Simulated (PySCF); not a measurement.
Spin states of LiAt

Unrestricted PBE0; PySCF, scalar-relativistic core potentials, basis sets Li aug-cc-pVDZ, At aug-cc-pVDZ-PP with ECP60. Outer shells of the fragments: Li 2s1; At 5d10 6s2 6p5.

Followed along the bond (rough minima from three points):

```csv
2Ms+1,unpaired,⟨S²⟩ at the start,R at minimum (Å),Te (eV)
1,none,0.00,2.50,0.00
3,"σ ↑, π ↑",2.00,none in the scan,≤ 3.42
```

Solutions found at the starting distance of 2.710 Å, counted from the lowest of them; the search is not exhaustive and high or unbound solutions are not listed, so other states can lie among these:

| 2Ms+1 | unpaired | term | E (eV) | ⟨S²⟩ | ⟨Lz²⟩ | μ (D) |
| --- | --- | --- | --- | --- | --- | --- |
| 1 | none | ¹Σ⁺ | 0.00 | 0.00 | 0.00 | -8.00 |
| 3 | σ ↑, π ↑ | ³Π | 3.42 | 2.00 | 1.00 | 3.56 |
| 1 | σ ↑, π ↓ | mixed | 3.45 | 1.00 | 1.00 | 3.77 |
| 3 | σ ↑↑ | ³Σ⁺ | 3.96 | 2.00 | 0.00 | 3.20 |
| 3 | π ↑↑ | mixed | 4.59 | 2.00 | 2.00 | 1.80 |
| 3 | π ↑↑ | mixed | 4.72 | 2.00 | 2.00 | 2.17 |
| 3 | σ ↑, π ↑ | ³Π | 5.23 | 2.00 | 1.00 | 1.45 |

A term symbol is given only where ⟨S²⟩ and ⟨Lz²⟩ are close to those of a pure state; real π, δ and φ orbitals otherwise mix terms. A positive dipole means Li(−)At(+).

Spin–orbit coupling is left out, which matters for elements this heavy, above all for dissociation energies. Counting both spins, an empty level lies below a filled one in some of these solutions, because spin and occupation are held.

Cost: the PySCF run behind this (2 atoms in its input) took 8.1 s (wall time) on one thread of Arm Neoverse V1. The host was shared with other jobs, which can slow a run.
